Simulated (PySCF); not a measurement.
Species: `c1pcc(C2CC2)c(p1)C`. The columns A, B, C and D hold Mulliken, IAO, Hirshfeld and ESP-fitted charges (e) of one PBE0/pcSseg-1 density (PySCF), in a shuffled order. Coordinates in Å (GFN2-xTB); the density's dipole moment is (-2.10, 1.26, 0.71) D.

| atom | x | y | z | A | B | C | D |
| --- | --- | --- | --- | --- | --- | --- | --- |
| C1 | 0.979 | 1.818 | 0.745 | -0.123 | -0.141 | -0.417 | -0.418 |
| C2 | 1.237 | 0.517 | 0.035 | -0.042 | -0.545 | +0.529 | -0.200 |
| P3 | 2.929 | 0.095 | -0.081 | +0.095 | +0.500 | -0.316 | +0.385 |
| C4 | 2.939 | -1.401 | -0.936 | -0.177 | -0.691 | +0.051 | -0.634 |
| P5 | 1.649 | -2.327 | -1.613 | +0.092 | +0.475 | -0.267 | +0.401 |
| C6 | 0.254 | -1.404 | -1.170 | -0.109 | -0.341 | +0.232 | -0.382 |
| C7 | 0.158 | -0.222 | -0.451 | +0.014 | -0.031 | -0.542 | +0.025 |
| C8 | -1.211 | 0.327 | -0.207 | -0.036 | -0.254 | +0.154 | -0.145 |
| C9 | -1.836 | 0.231 | 1.157 | -0.084 | -0.186 | -0.113 | -0.290 |
| C10 | -2.400 | -0.558 | 0.016 | -0.085 | -0.170 | -0.535 | -0.291 |
| H11 | 0.479 | 2.527 | 0.084 | +0.047 | +0.133 | +0.103 | +0.152 |
| H12 | 0.341 | 1.670 | 1.615 | +0.045 | +0.142 | +0.088 | +0.155 |
| H13 | 1.919 | 2.259 | 1.074 | +0.039 | +0.125 | +0.132 | +0.149 |
| H14 | 3.930 | -1.820 | -1.088 | +0.039 | +0.175 | +0.139 | +0.177 |
| H15 | -0.679 | -1.831 | -1.520 | +0.040 | +0.130 | +0.080 | +0.161 |
| H16 | -1.396 | 1.250 | -0.748 | +0.050 | +0.149 | +0.094 | +0.152 |
| H17 | -2.393 | 1.077 | 1.533 | +0.049 | +0.129 | +0.082 | +0.149 |
| H18 | -1.300 | -0.314 | 1.921 | +0.048 | +0.137 | +0.114 | +0.151 |
| H19 | -3.348 | -0.255 | -0.403 | +0.050 | +0.128 | +0.188 | +0.153 |
| H20 | -2.257 | -1.628 | 0.034 | +0.048 | +0.134 | +0.204 | +0.149 |

Which column most likely holds the ESP-fitted charges?

C. Σ q r misses the density's dipole by 0.05 D (C), 1.52 D (A), 1.75 D (B), 2.12 D (D). Charges fitted to the outside potential are the only set here that is tied to the molecule's multipoles.

And the Hirshfeld charges?

A. The mean sizes are 0.066 e (A), 0.219 e (C), 0.236 e (B), 0.236 e (D), and Hirshfeld charges are commonly the smallest of these schemes.

As computed, A = Hirshfeld, B = Mulliken, C = ESP-fitted, D = IAO. Hydrogens on carbon: Hirshfeld +0.04 to +0.05, Mulliken +0.13 to +0.18, ESP-fitted +0.08 to +0.20, IAO +0.15 to +0.18 e.

The Mulliken scheme counts on each atom the diagonal of the density matrix times the overlap matrix over that atom's basis functions. The ESP scheme is a least-squares fit of atom-centred charges to the potential on four shells outside the van der Waals surface, with the total charge fixed.

Isolated species at its GFN2-xTB geometry (one conformer only).

Conformer computed: `[CH3:1][c:2]1[p:3][cH:4][p:5][cH:6][c:7]1[CH:8]1[CH2:9][CH2:10]1`: C6–C7–C8–C9 106°.

The PBE0/pcSseg-1 NMR shielding run behind this (20 atoms in its input) took 2 min (wall time) on one thread (processor not recorded).
